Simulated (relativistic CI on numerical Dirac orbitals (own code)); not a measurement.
**Inner-shell lines of Cm LXXV**

Method of calculation: Dirac-Coulomb-Breit CI, orbitals from a KLI potential per configuration, model QED (radiative potential, 1s self-energy scaled to tabulated hydrogen-like ionisation energies), valence Slater integrals scaled by 0.85 (own radial code, finite nucleus).

Configuration list (outside the closed core 1s2 2p6 3s2 3p6): 2s2 3d4, 2s 3d4 4p. Levels of other configurations are missing.

The table holds the strongest lines. The upper levels have an inner-shell vacancy. Auger decay, open to those above the ionisation limit, is not computed, and radiative decays to configurations outside the model are missing too. Absolute energies can be off by a few tenths of a per cent, and at this charge the scaling can make term splittings too narrow, so close lines can change order. LS names give the leading component, which can be well under half, for lower levels too. Brackets number the levels in order of energy.

```tsv
E (eV)	Upper	Lower	A (s⁻¹)	gA (s⁻¹)
24542.1	2s 3d4 4p 3G°_5 [39]	2s2 3d4 1G_4 [3]	4.64e+14	5.10e+15
24547.5	2s 3d4 4p 5I°_6 [59]	2s2 3d4 3H_5 [10]	4.00e+14	5.21e+15
24547.8	2s 3d4 4p 5F°_5 [57]	2s2 3d4 3H_4 [8]	3.87e+14	4.25e+15
24548.3	2s 3d4 4p 3I°_7 [63]	2s2 3d4 1I_6 [11]	4.64e+14	6.96e+15
24550.4	2s 3d4 4p 3G°_5 [93]	2s2 3d4 3F_4 [17]	4.60e+14	5.06e+15
24551.2	2s 3d4 4p 3H°_5 [71]	2s2 3d4 3G_4 [14]	3.60e+14	3.95e+15
24556.2	2s 3d4 4p 3H°_6 [141]	2s2 3d4 3G_5 [23]	3.40e+14	4.42e+15
24557.7	2s 3d4 4p 3I°_7 [142]	2s2 3d4 3H_6 [22]	4.64e+14	6.97e+15
24557.9	2s 3d4 4p 5F°_5 [138]	2s2 3d4 5D_4 [20]	4.15e+14	4.57e+15
24562.6	2s 3d4 4p 3G°_5 [166]	2s2 3d4 1G_4 [28]	4.58e+14	5.03e+15
24570.1	2s 3d4 4p 3G°_5 [268]	2s2 3d4 3F_4 [32]	4.67e+14	5.14e+15
24574.1	2s 3d4 4p 1H°_5 [85]	2s2 3d4 1I_6 [11]	3.50e+14	3.85e+15
24583.7	2s 3d4 4p 3F°_4 [159]	2s2 3d4 3G_5 [23]	4.04e+14	3.64e+15
25017.1	2s 3d4 4p 3H°_6 [203]	2s2 3d4 1I_6 [11]	2.89e+14	3.76e+15
25019.5	2s 3d4 4p 3G°_5 [204]	2s2 3d4 1I_6 [11]	3.49e+14	3.84e+15
25025.6	2s 3d4 4p 3H°_6 [304]	2s2 3d4 3H_6 [22]	2.92e+14	3.79e+15
25033.7	2s 3d4 4p 3I°_7 [231]	2s2 3d4 1I_6 [11]	3.49e+14	5.23e+15
25035.4	2s 3d4 4p 3G°_5 [270]	2s2 3d4 3F_4 [17]	3.50e+14	3.85e+15
25044.1	2s 3d4 4p 3I°_7 [326]	2s2 3d4 3H_6 [22]	3.43e+14	5.15e+15
25050.8	2s 3d4 4p 3G°_5 [383]	2s2 3d4 3F_4 [32]	3.38e+14	3.72e+15
```

Run time: the run behind this took 0.71 s of wall time on one thread (processor not recorded).
